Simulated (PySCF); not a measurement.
**MP2, SCS-MP2 and SOS-MP2 from spin components**

System: C$_{2}$H$_{5}$S (SMILES C[CH-]S), charge -1, singlet, geometry from GFN2-xTB. Level: MP2/def2-SVP (PySCF). Sums are taken with unrounded values, so a last digit can differ.

Here is a job for PySCF.
```python
from pyscf import gto, scf, mp

mol = gto.Mole()
mol.atom = '''
    C     1.524343    0.560931    0.314908
    C     0.044534    0.876769    0.100162
    S    -0.855375   -0.671745   -0.236502
    H    -1.442752   -0.785433    0.974973
    H    -0.042398    1.421991   -0.870869
    H     2.053462    1.500953    0.524441
    H     1.646050   -0.089133    1.189398
    H     2.058378    0.073345   -0.524334
'''
mol.basis = 'def2-svp'
mol.charge = -1
mol.spin = 0
mol.verbose = 4
mol.max_memory = 1800
mol.build()

mf = scf.RHF(mol)
mf.kernel()

pt = mp.MP2(mf, frozen=7)
pt.kernel()
print('E(MP2) = %.10f' % pt.e_tot)
```

It gave an SCF energy of -475.895232 Eh, a same-spin correlation energy of -0.098599 Eh and an opposite-spin one of -0.329273 Eh.

Task: Work out the MP2, SCS-MP2 (6/5 and 1/3) and SOS-MP2 (1.3 and 0) correlation and total energies.

Result: MP2: -0.329273 + (-0.098599) = -0.427872 Eh, total -476.323104 Eh, as the program printed. SCS-MP2: 1.2 × (-0.329273) + (-0.098599)/3 = -0.427994 Eh, total -476.323226 Eh. SOS-MP2: 1.3 × (-0.329273) = -0.428055 Eh, total -476.323287 Eh. Opposite spins carry 77 % of the MP2 correlation; same-spin pairs are already kept apart by exchange.
